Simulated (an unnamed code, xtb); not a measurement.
**Isomers of CH8BFNSi+ in order of energy**

9 gas-phase structures of CH8BFNSi+, found in a search over its isomers (lower ones may exist). Each was relaxed with GFN2-xTB; where two conformers were screened, the lower at r2SCAN-D4/def2-SVP is listed:

A. `C[N@H+]([SiH3])BF`, a singlet
B. `B[N@H+](C)[SiH2]F`, a singlet
C. `BC[NH2+][SiH2]F`, a singlet
D. `[NH3+]BC[SiH2]F`, a singlet
E. `CB[NH2+][SiH2]F`, a singlet
F. `B[NH2+][Si@H](C)F`, a singlet
G. `C[SiH2][NH2+]BF`, a singlet
H. `CB(F)[NH2+][SiH3]`, a singlet
I. a singlet given by its coordinates

I (Å):

```yaml
atoms:
  - { symbol: C, position_ang: [0.3228, 0.0911, -1.3659] }
  - { symbol: B, position_ang: [-1.0139, -0.5723, 0.6763] }
  - { symbol: F, position_ang: [-1.8915, 0.4444, -0.1516] }
  - { symbol: N, position_ang: [0.4026, -0.1544, 0.0952] }
  - { symbol: Si, position_ang: [-1.3227, 1.0633, -1.6477] }
  - { symbol: H, position_ang: [-1.3336, -1.6399, 0.3146] }
  - { symbol: H, position_ang: [-1.1392, -0.2965, 1.8067] }
  - { symbol: H, position_ang: [0.7219, 0.6922, 0.5689] }
  - { symbol: H, position_ang: [1.0814, -0.8867, 0.3106] }
  - { symbol: H, position_ang: [1.2263, 0.5908, -1.7188] }
  - { symbol: H, position_ang: [0.2782, -0.8772, -1.8716] }
  - { symbol: H, position_ang: [-1.2379, 2.4789, -1.3379] }
  - { symbol: H, position_ang: [-2.2325, 0.4888, -2.6140] }
```

Close contacts (Å): C1–N4 1.48, C1–Si5 1.93, B2–F3 1.58, B2–N4 1.59, F3–Si5 1.72, C1–H10 1.09, C1–H11 1.09, B2–H6 1.17, B2–H7 1.17, N4–H8 1.02, N4–H9 1.02, Si5–H12 1.45, Si5–H13 1.45.

Which do you expect lowest at r2SCAN-D4/def2-SVP, and how would the others follow?

Calculated order at r2SCAN-D4/def2-SVP: H (0.000), G (0.212), D (0.583), E (0.596), F (0.706), A (1.035), I (1.573), B (1.649), C (2.022) eV. Less than 1 kcal/mol parts D and E, so the order within that pair means little.

Energies above the lowest of each column, in eV; the last columns are at B3LYP/6-31G* geometries and were run for some of them only (a dash: not run or not comparable):

```json
{"structure": "H", "GFN2-xTB": "0.251", "HF/STO-3G": "0.000", "r2SCAN-D4/def2-SVP": "0.000", "B3LYP/6-31G*": "0.000", "CCSD(T)/def2-SVP + ΔMP2/def2-TZVPP": "0.000"}
{"structure": "G", "GFN2-xTB": "0.362", "HF/STO-3G": "0.201", "r2SCAN-D4/def2-SVP": "0.212", "B3LYP/6-31G*": "0.115", "CCSD(T)/def2-SVP + ΔMP2/def2-TZVPP": "0.092"}
{"structure": "D", "GFN2-xTB": "0.569", "HF/STO-3G": "2.394", "r2SCAN-D4/def2-SVP": "0.583", "B3LYP/6-31G*": "0.488", "CCSD(T)/def2-SVP + ΔMP2/def2-TZVPP": "–"}
{"structure": "E", "GFN2-xTB": "0.000", "HF/STO-3G": "1.604", "r2SCAN-D4/def2-SVP": "0.596", "B3LYP/6-31G*": "0.342", "CCSD(T)/def2-SVP + ΔMP2/def2-TZVPP": "0.219"}
{"structure": "F", "GFN2-xTB": "0.292", "HF/STO-3G": "1.680", "r2SCAN-D4/def2-SVP": "0.706", "B3LYP/6-31G*": "–", "CCSD(T)/def2-SVP + ΔMP2/def2-TZVPP": "–"}
{"structure": "A", "GFN2-xTB": "0.344", "HF/STO-3G": "0.728", "r2SCAN-D4/def2-SVP": "1.035", "B3LYP/6-31G*": "–", "CCSD(T)/def2-SVP + ΔMP2/def2-TZVPP": "–"}
{"structure": "I", "GFN2-xTB": "0.665", "HF/STO-3G": "0.681", "r2SCAN-D4/def2-SVP": "1.573", "B3LYP/6-31G*": "–", "CCSD(T)/def2-SVP + ΔMP2/def2-TZVPP": "–"}
{"structure": "B", "GFN2-xTB": "0.164", "HF/STO-3G": "2.372", "r2SCAN-D4/def2-SVP": "1.649", "B3LYP/6-31G*": "–", "CCSD(T)/def2-SVP + ΔMP2/def2-TZVPP": "–"}
{"structure": "C", "GFN2-xTB": "0.832", "HF/STO-3G": "2.791", "r2SCAN-D4/def2-SVP": "2.022", "B3LYP/6-31G*": "–", "CCSD(T)/def2-SVP + ΔMP2/def2-TZVPP": "–"}
```

CCSD(T)/def2-SVP + ΔMP2/def2-TZVPP puts H lowest of those it was run on; GFN2-xTB picks E. Flexible structures stand in one conformer each, not always the lowest. Frequencies (B3LYP/6-31G*) were run for E, G, H alone. The ΔMP2 step shifts differences by up to 0.295 eV, which makes them less sure. ΔMP2 is the change of the MP2 energy from the smaller to the larger basis.

Over these structures GFN2-xTB departs from r2SCAN-D4/def2-SVP by 0.478 eV on average once a common shift is removed. The r2SCAN-D4/def2-SVP energy: about 3.6 s on a shared host (unnamed code, xtb 6.7.1 (Pople sets with spherical d functions)).

Hardware for the timed runs behind this: 2 threads of AMD EPYC 7R43 (Zen 3). The machines were shared, and the unnamed code was a development build.
